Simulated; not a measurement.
Born–Oppenheimer molecular dynamics of Cl2H7NOSi (12 atoms, charge 0, multiplicity 1). It starts from a rough guess of a transition structure, not a stationary point.

Theory: UKS BHLYP-D4/STO-3G.

| Property | Result |
| --- | --- |
| ensemble | NVE (velocity Verlet) |
| time step | 0.5 fs |
| steps asked | 150 |
| starting velocities drawn for | 100 K |
| seed | 965549 |

Frames 2.5 fs apart, positions in Å, forces in eV/Å.

Velocities at 45.0 fs (Å/ps):

```
Si -11.54 -1.72 1.15
H -25.25 80.82 18.57
Cl 3.95 1.40 3.05
Cl 0.63 2.42 -1.43
H 10.98 0.14 8.67
H 9.87 -50.11 -10.47
O -3.22 3.71 -3.91
H -22.65 16.66 41.32
N 17.35 -14.42 -9.24
H 15.99 -9.74 23.63
H 11.19 9.66 29.73
H -29.65 7.56 -9.96
```

```xyz
12
Properties=species:S:1:pos:R:3:forces:R:3 time_fs=45.0 energy_less_start_eV=-1.437 T=1209
Si -0.833 1.175 0.428 1.57 -1.64 -0.39
H -0.926 -0.459 0.578 0.44 3.61 -0.23
Cl -2.181 1.337 -1.195 -0.07 0.13 0.00
Cl -1.728 1.457 2.345 -0.25 0.20 0.13
H -0.152 2.539 0.369 -1.06 -1.49 0.37
H 1.136 -0.214 -0.480 0.09 -3.38 0.14
O 0.888 0.723 -0.381 0.20 3.30 -0.34
H 0.257 -1.845 0.466 -0.90 -0.14 0.66
N 0.993 -1.773 -0.221 -3.05 5.57 1.17
H 1.662 1.300 -0.715 -1.55 -0.52 0.65
H 1.794 -2.075 0.155 5.78 -2.73 2.31
H 0.731 -2.208 -1.022 -1.19 -2.91 -4.48
12
Properties=species:S:1:pos:R:3:forces:R:3 time_fs=47.5 energy_less_start_eV=-1.873 T=1535
Si -0.859 1.170 0.430 2.85 3.26 -0.79
H -0.973 -0.185 0.617 0.53 -2.00 -0.06
Cl -2.171 1.340 -1.188 -0.46 0.18 -0.43
Cl -1.727 1.463 2.341 -0.57 0.40 0.64
H -0.158 2.496 0.402 -1.03 -0.93 0.31
H 1.145 -0.370 -0.493 -1.19 2.23 0.75
O 0.881 0.733 -0.391 -0.64 -4.18 -0.12
H 0.222 -1.806 0.542 2.42 -0.29 -2.61
N 1.029 -1.800 -0.239 -1.69 1.28 2.37
H 1.666 1.270 -0.642 0.13 0.84 0.01
H 1.934 -2.116 0.265 -1.80 -0.54 -1.87
H 0.642 -2.257 -1.132 1.45 -0.27 1.80
12
Properties=species:S:1:pos:R:3:forces:R:3 time_fs=50.0 energy_less_start_eV=-0.938 T=826
Si -0.880 1.172 0.431 2.84 6.43 -1.34
H -0.992 -0.047 0.658 0.27 -7.55 0.57
Cl -2.162 1.344 -1.181 -0.76 0.19 -0.82
Cl -1.727 1.470 2.339 -0.91 0.55 1.11
H -0.220 2.406 0.452 0.15 1.24 0.10
H 1.093 -0.415 -0.467 -0.24 2.88 0.27
O 0.871 0.729 -0.402 -1.52 -4.58 0.10
H 0.306 -1.784 0.487 0.21 -0.65 -0.38
N 1.057 -1.819 -0.248 1.23 -0.45 -0.35
H 1.669 1.282 -0.563 0.27 0.48 0.06
H 2.009 -2.199 0.287 -3.75 0.54 -2.82
H 0.625 -2.334 -1.167 2.21 0.91 3.50
12
Properties=species:S:1:pos:R:3:forces:R:3 time_fs=52.5 energy_less_start_eV=-2.124 T=1725
Si -0.895 1.185 0.429 1.39 -3.40 0.77
H -0.988 -0.269 0.717 0.77 0.85 -0.92
Cl -2.155 1.349 -1.176 -0.96 0.21 -1.10
Cl -1.728 1.478 2.339 -1.06 0.47 1.17
H -0.273 2.386 0.507 1.19 2.36 -0.19
H 1.029 -0.305 -0.425 1.25 -0.31 -0.31
O 0.856 0.710 -0.413 -1.01 0.96 0.20
H 0.392 -1.797 0.420 -2.77 -0.32 2.73
N 1.091 -1.839 -0.259 1.09 2.93 -1.60
H 1.679 1.314 -0.481 -1.29 -1.41 0.20
H 1.892 -2.261 0.159 1.70 -1.12 0.50
H 0.726 -2.371 -1.024 -0.30 -1.23 -1.45
12
Properties=species:S:1:pos:R:3:forces:R:3 time_fs=55.0 energy_less_start_eV=-1.460 T=1220
Si -0.907 1.193 0.429 2.74 -3.83 1.68
H -0.943 -0.476 0.730 0.42 3.72 -1.08
Cl -2.148 1.353 -1.172 -1.14 0.21 -1.30
Cl -1.731 1.486 2.340 -1.09 0.21 1.07
H -0.267 2.486 0.550 0.19 -0.26 -0.61
H 1.037 -0.234 -0.397 1.74 -4.44 -0.24
O 0.836 0.695 -0.423 -3.06 4.28 0.18
H 0.359 -1.832 0.472 1.11 -0.49 -0.81
N 1.126 -1.846 -0.274 -2.34 3.31 1.64
H 1.629 1.278 -0.389 0.34 -0.14 0.08
H 1.870 -2.395 0.059 2.99 -1.21 2.20
H 0.809 -2.481 -0.957 -1.91 -1.36 -2.82
12
Properties=species:S:1:pos:R:3:forces:R:3 time_fs=57.5 energy_less_start_eV=-1.037 T=901
Si -0.912 1.193 0.432 4.08 -2.24 1.56
H -0.875 -0.474 0.681 -0.19 3.62 -0.60
Cl -2.144 1.358 -1.171 -1.28 0.20 -1.38
Cl -1.736 1.495 2.344 -1.05 0.03 0.99
H -0.247 2.577 0.558 -0.60 -2.00 -0.72
H 1.129 -0.357 -0.387 -0.86 1.83 -0.52
O 0.806 0.692 -0.432 -1.22 -2.72 0.05
H 0.370 -1.895 0.495 1.67 -0.33 -1.39
N 1.154 -1.842 -0.283 0.66 -6.49 0.20
H 1.598 1.236 -0.288 1.14 1.09 0.28
H 1.996 -2.574 0.073 -2.66 3.47 -0.28
H 0.796 -2.645 -1.032 0.30 3.54 1.81
12
Properties=species:S:1:pos:R:3:forces:R:3 time_fs=60.0 energy_less_start_eV=-1.742 T=1438
Si -0.909 1.188 0.439 3.61 0.22 0.73
H -0.817 -0.268 0.599 -0.77 0.53 0.37
Cl -2.142 1.363 -1.172 -1.28 0.18 -1.28
Cl -1.742 1.504 2.349 -0.95 -0.05 0.86
H -0.259 2.559 0.525 -0.43 -1.69 -0.46
H 1.180 -0.402 -0.406 -1.95 2.79 -0.41
O 0.773 0.681 -0.441 3.55 -1.44 0.50
H 0.468 -1.976 0.448 -0.53 0.07 0.76
N 1.184 -1.863 -0.292 1.84 -5.68 -0.98
H 1.612 1.240 -0.179 -1.86 -0.78 -0.63
H 1.993 -2.571 0.079 -1.83 2.93 -0.60
H 0.793 -2.623 -1.023 0.60 2.93 1.13
12
Properties=species:S:1:pos:R:3:forces:R:3 time_fs=62.5 energy_less_start_eV=-1.323 T=1122
Si -0.899 1.185 0.446 0.87 5.25 -0.42
H -0.801 -0.062 0.540 -0.67 -7.07 1.54
Cl -2.143 1.369 -1.175 -1.12 0.15 -1.00
Cl -1.751 1.513 2.355 -0.73 -0.05 0.56
H -0.291 2.449 0.466 0.75 0.71 -0.04
H 1.123 -0.299 -0.448 -0.80 -0.53 0.00
O 0.751 0.665 -0.449 2.48 1.43 -0.04
H 0.541 -2.052 0.439 -1.29 0.65 1.18
N 1.219 -1.904 -0.304 -2.61 5.62 1.53
H 1.537 1.210 -0.103 -0.78 -0.38 -0.69
H 1.918 -2.425 0.065 5.54 -3.16 1.72
H 0.810 -2.457 -0.975 -1.64 -2.62 -4.35
12
Properties=species:S:1:pos:R:3:forces:R:3 time_fs=65.0 energy_less_start_eV=-1.937 T=1583
Si -0.887 1.189 0.454 -0.56 -2.17 -0.34
H -0.829 -0.192 0.565 -0.80 -1.54 1.04
Cl -2.145 1.375 -1.180 -0.88 0.12 -0.64
Cl -1.760 1.522 2.362 -0.45 0.09 0.24
H -0.278 2.382 0.403 1.62 2.69 0.28
H 1.029 -0.247 -0.493 1.25 -4.83 0.11
O 0.736 0.655 -0.456 -2.56 3.66 -1.31
H 0.551 -2.094 0.485 0.49 0.43 -1.04
N 1.247 -1.929 -0.310 -1.80 1.29 2.26
H 1.430 1.167 -0.059 2.55 1.36 0.72
H 2.083 -2.402 0.112 -0.11 -0.43 -1.56
H 0.766 -2.392 -1.118 1.26 -0.65 0.26
12
Properties=species:S:1:pos:R:3:forces:R:3 time_fs=67.5 energy_less_start_eV=-1.352 T=1143
Si -0.875 1.191 0.460 0.73 -3.98 -0.33
H -0.900 -0.432 0.649 -0.28 3.18 0.06
Cl -2.148 1.381 -1.185 -0.61 0.05 -0.28
Cl -1.770 1.531 2.370 -0.25 0.23 0.05
H -0.184 2.450 0.357 -0.10 0.18 0.68
H 0.989 -0.411 -0.525 0.22 1.43 0.86
O 0.716 0.656 -0.468 0.74 -1.10 0.03
H 0.579 -2.112 0.484 0.34 -0.30 -0.78
N 1.266 -1.946 -0.308 0.86 -0.81 -0.82
H 1.438 1.179 0.009 0.07 -0.94 -0.75
H 2.271 -2.423 0.089 -4.25 1.44 -2.55
H 0.780 -2.379 -1.266 2.53 0.62 3.84
12
Properties=species:S:1:pos:R:3:forces:R:3 time_fs=70.0 energy_less_start_eV=-1.465 T=1223
Si -0.863 1.185 0.466 1.26 -2.28 -0.29
H -0.988 -0.502 0.740 0.38 3.75 -0.58
Cl -2.153 1.387 -1.192 -0.29 0.00 0.08
Cl -1.781 1.541 2.378 -0.13 0.35 -0.07
H -0.092 2.533 0.351 -1.37 -1.77 0.86
H 0.967 -0.519 -0.511 0.11 3.00 0.79
O 0.697 0.654 -0.480 2.11 -2.69 1.03
H 0.622 -2.147 0.442 -0.62 -0.81 0.64
N 1.289 -1.965 -0.308 0.53 2.06 -1.27
H 1.460 1.146 0.039 -1.24 -1.44 -1.44
H 2.235 -2.369 -0.073 -0.97 0.36 -0.32
H 0.929 -2.340 -1.213 0.21 -0.52 0.58
12
Properties=species:S:1:pos:R:3:forces:R:3 time_fs=72.5 energy_less_start_eV=-1.539 T=1289
Si -0.847 1.173 0.471 -0.01 -0.63 0.07
H -1.053 -0.355 0.797 0.86 2.31 -0.86
Cl -2.158 1.393 -1.198 0.11 -0.03 0.43
Cl -1.792 1.551 2.386 -0.08 0.51 -0.17
H -0.075 2.520 0.394 -1.22 -1.86 0.65
H 0.951 -0.458 -0.455 -0.30 1.91 -0.12
O 0.685 0.641 -0.489 -0.10 -4.15 -0.32
H 0.641 -2.228 0.426 0.33 -0.86 0.16
N 1.310 -1.974 -0.311 -4.23 5.89 2.32
H 1.429 1.042 -0.004 1.39 0.84 0.41
H 2.187 -2.310 -0.248 6.08 -1.91 2.26
H 1.081 -2.341 -1.158 -2.83 -2.03 -4.84
```

Of the whole run (75 fs, mean temperature of the second half 1297 K): The conserved energy stayed within 2.3 meV per atom of its start (net change -1.1 meV per atom), so the integration is sound. The system heated up, since it started high on the potential surface and ran downhill. A run of 0.075 ps of so small a system gives no equilibrium averages. The orbitals stay closed-shell, which can raise the energy where a bond breaks towards radicals; this wasn't checked here. Limits of this set-up: minimal basis.

Run time: 10 min on 1 thread of Intel(R) Xeon(R) Platinum 8275CL CPU @ 3.00GHz (Skylake/Cascade Lake), on a shared host, peak memory 0.19 GiB.
